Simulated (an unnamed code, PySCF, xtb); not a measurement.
Gas-phase reaction R1 → P1, each structure at its B3LYP-D3(BJ)/def2-TZVP stationary point, reached from a drawn start; harmonic modes at that level show minima.
R1, ClH7OSiSn (SMILES Cl.[SiH3][O][SnH3]) (charge 0, multiplicity 1):
```xyz
11

Si    -1.64196    -0.55777     0.21432
O     -0.18225     0.10541    -0.15870
Sn     1.67002    -0.14471     0.56542
H     -2.00030    -0.27464     1.62630
H     -2.65489     0.03385    -0.68574
H     -1.60977    -2.03028     0.03284
H      1.49638    -1.30958     1.80187
H      2.57459    -0.69259    -0.76595
H      2.11307     1.39467     1.13555
Cl     0.29264     2.18430    -2.33201
H     -0.05763     1.29135    -1.43391
```
P1, ClH7OSiSn (SMILES O[SiH3].[Cl][SnH3]) (charge 0, multiplicity 1):
```xyz
11

Cl    -0.58228    -2.50996    -0.02337
Sn    -2.12600    -0.69559    -0.06211
H     -1.49809     0.43232    -1.16773
H     -2.24900    -0.14594     1.53990
H     -3.56748    -1.41900    -0.62298
Si     1.85665     1.03013    -0.11911
O      0.88356     0.17388     0.90671
H      1.65233     2.45205     0.22383
H      1.48308     0.80084    -1.53672
H      3.28469     0.66883     0.05077
H      0.86254    -0.78756     0.81082
```

| level | reaction energy (kJ/mol) |
|---|---|
| GFN2-xTB | -91.3 |
| HF/def2-TZVPPD | -63.6 |
| HF/def2-QZVPPD | -62.7 |
| PBE/def2-TZVPPD | -52.3 |
| BLYP/def2-TZVPPD | -48.7 |
| revPBE-D3(BJ)/def2-TZVPPD | -53.1 |
| revPBE-D4/def2-TZVPPD | -51.3 |
| B3LYP/def2-TZVPPD | -52.3 |
| B3LYP-D3(BJ)/def2-TZVPPD | -51.6 |
| M06-2X/def2-TZVPPD | -55.7 |
| MP2/def2-QZVPPD | -44.7 |
| SCS-MP2/def2-TZVPPD | -43.2 |
| CCSD/def2-SVPD | -44.8 |
| MP2/CBS(def2-TZVPPD, def2-QZVPPD) + ΔCCSD(T)/def2-TZVPPD | -49.9 |

P less R. No zero-point or thermal terms; no spin–orbit coupling. One arrangement of each flexible species, with no search for the lowest. No counterpoise correction.

Correlated levels freeze the cores. In cc and def2 sets filled d and f shells under p-block atoms count as core. CBS(a, b) extrapolates the correlation energy as X⁻³ and adds the Hartree–Fock energy of set b.

Run with the unnamed code (Gaussian orbitals); PySCF for M06-2X and the D3/D4 terms; xtb for the GFN methods. Each number belongs to the level named beside it. Elements past Kr take the def2 small-core potentials, without spin–orbit coupling.

The unnamed code is a program for electronic structure.
